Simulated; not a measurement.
Basis sets compared for RuCp(CO)2(CN) (C8H5NO2Ru). Charge 0, multiplicity 1. Geometry r2SCAN-D4/def2-SVP. The program on 4 threads of Intel Xeon on a shared host; times are rough, and most runs start from earlier orbitals.

```
atom   x (Å)   y (Å)   z (Å)
 Ru1  -0.506   0.343   0.198
  C2   0.452  -0.991  -1.368
  C3   0.702  -1.571  -0.089
  C4   1.476  -0.657   0.682
  C5   1.728   0.503  -0.137
  C6   1.099   0.296  -1.396
  H7  -0.108  -1.451  -2.182
  H8   0.312  -2.526   0.262
  H9   1.830  -0.817   1.700
 H10   2.311   1.377   0.154
 H11   1.114   0.986  -2.240
 C12  -1.818   1.233  -0.782
 O13  -2.603   1.779  -1.423
 C14  -0.666   1.547   1.613
 O15  -0.722   2.290   2.490
 C16  -1.916  -0.797   1.025
 N17  -2.685  -1.545   1.493
```

In the def2 sets Ru takes a core potential, while STO-3G treats all electrons; there is no spin–orbit coupling.

STO-3G and 6-31G are all-electron sets without relativity, so their totals don't compare with the def2 sets.

Binding counts from free atoms (Ru quintet, C triplet, H doublet, O triplet, N quartet) in the same basis, without a counterpoise term.

```csv
level,functions,energy (Eh),HOMO (eV),LUMO (eV),binding per atom (eV),wall time
HF/STO-3G,87,-4901.3327,-6.71,6.09,–,1.6 s
PBE-D4/def2-SVP,210,-607.1336,-6.03,-2.35,5.67,4.2 s
PBE0-D4/def2-SVP,210,-607.0796,-7.26,-1.40,5.43,6.5 s
```

Q: Estimate the rows for HF/def2-TZVP, PBE-D4/def2-TZVP (with forces), PBE0-D4/def2-TZVP.

A: 
```
                         level  functions  energy (Eh)  HOMO (eV)  LUMO (eV)  binding per atom (eV)  wall time
                  HF/def2-TZVP        411    -604.3812      -9.90       1.98                   3.50       14 s
PBE-D4/def2-TZVP (with forces)        411    -607.7344      -6.17      -2.47                   5.60       12 s
             PBE0-D4/def2-TZVP        411    -607.6788      -7.34      -1.48                   5.37       18 s
```
